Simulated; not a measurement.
Exchange energies: the exact (Fock) value of the Kohn-Sham orbitals and density-functional approximations, as 100 (|E| - |E exact|)/|E exact|, negative where the magnitude is too small. Species: Lr+ [Rn] 5f14 7s2; Eu [Xe] 4f7 6s2. All-electron calculation, non-relativistic Kohn-Sham, exchange-only PBE, spin-polarised, spherical densities, point nucleus. Program: a radial shooting solver on a logarithmic mesh with Libxc functionals. Every spin shell is full or empty, so the densities are truly spherical. Functionals are evaluated on that one density, not self-consistently.

| functional | Lr+ | Eu |
|---|---|---|
| exact (hartree) | -519.549 | -230.241 |
| LDA | -3.35 | -4.20 |
| revPBE | -0.23 | -0.12 |
| WC | -0.52 | -0.59 |
| AM05 | -3.20 | -3.94 |
| G96 | +0.51 | +0.55 |
| EV93 | -0.54 | -0.27 |
| APBE | +0.23 | +0.43 |
| revTPSS | -0.85 | -0.79 |
| SCAN | +0.01 | +0.22 |
| Tao-Mo | -0.79 | -0.69 |
| MVS | +0.05 | +0.15 |

Time and hardware: of two timed runs behind this, the shorter took 0.2 s of wall time and the longer 0.25 s, on one thread (processor not recorded).
